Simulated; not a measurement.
Reactions of F₃H₃OSiSn (`[F][Sn]([F])([F])[O][SiH3]`).

Program: an electronic-structure code. Geometries: PBE0-D4/def2-TZVP. ΔE: electronic, gas phase. CBS: MP2 limit from def2 TZ/QZ plus the TZ coupled-cluster correction, frozen cores. This one scheme is used for every species. Functionals use def2-TZVPP. def2 core potentials past Kr. For Br, Ge, Sn outer-core shells are correlated without core-valence functions, which leaves a few kJ/mol of doubt a bond. Scalar relativity is left out up to krypton. Each species was taken in one conformer, which may not be the lowest.

| reaction | r2SCAN-D4 (eV) | MP2/CBS(def2) (eV) | CCSD/CBS(def2) (eV) | CCSD(T)/CBS(def2) (eV) |
| --- | --- | --- | --- | --- |
| `[F][Sn]([F])([F])[O][SiH3]` + `[SiH3]S[SiH2]S` → `[SiH3]S[SiH2]S[SiH3]` + `[OH][Sn]([F])([F])[F]` | 0.22 | 0.23 | 0.34 | 0.29 |
| `[F][Sn]([F])([F])[O][SiH3]` + `CB(C)O` → `[OH][Sn]([F])([F])[F]` + `CB(C)O[SiH3]` | 0.13 | 0.17 | 0.19 | 0.18 |
| `[F][Sn]([F])([F])[O][SiH3]` + `[SiH3]P` → `[SiH3]P[SiH3]` + `[OH][Sn]([F])([F])[F]` | 0.63 | 0.71 | 0.78 | 0.72 |
| `[F][Sn]([F])([F])[O][SiH3]` + `[CH2]1[AlH][SiH2]1` → `[F][SnH]([F])[O][SiH3]` + `[F][Al]1[CH2][SiH2]1` | -1.55 | -1.60 | -1.57 | -1.55 |
| `[F][Sn]([F])([F])[O][SiH3]` + H₂ → `[F][SnH]([F])[O][SiH3]` + H–F | 0.16 | 0.11 | 0.04 | 0.08 |
| `[F][Sn]([F])([F])[O][SiH3]` + `Cl[SiH](Cl)[GeH3]` → `[F][SnH]([F])[O][SiH3]` + `F[Si](Cl)(Cl)[GeH3]` | -1.20 | -1.18 | -1.18 | -1.16 |
| `[F][Sn]([F])([F])[O][SiH3]` + CH₄ → `[CH3][Sn]([F])([F])[F]` + silanol | 0.18 | 0.18 | 0.20 | 0.20 |
| `[F][Sn]([F])([F])[O][SiH3]` + `CO[Si](C)(O)Br` → `CO[Si](O)([SiH3])Br` + `C[O][Sn]([F])([F])[F]` | 2.14 | 2.38 | 2.28 | 2.24 |
| `[F][Sn]([F])([F])[O][SiH3]` → F₂ + `[F][Sn][O][SiH3]` | 5.79 | 6.27 | 6.08 | 6.02 |

Largest T1 diagnostic: 0.016, for `[F][Sn][O][SiH3]`.

Wall times of runs on species here (2 to 14 atoms): PBE0-D4/def2-TZVPP single point (23 runs), 0.05 to 6.5 s each on 2 to 8 threads, plus one NVIDIA H100 GPU for 3 of the runs; PBE0-D4/def2-TZVP vibrational analysis (18 runs), 0.15 s to 5.7 min each on 2 to 8 threads. They ran on various AMD EPYC, Arm Neoverse and Intel Xeon processors (where recorded). Some hosts and some GPUs were shared, so the times are rough. The program was a development build.
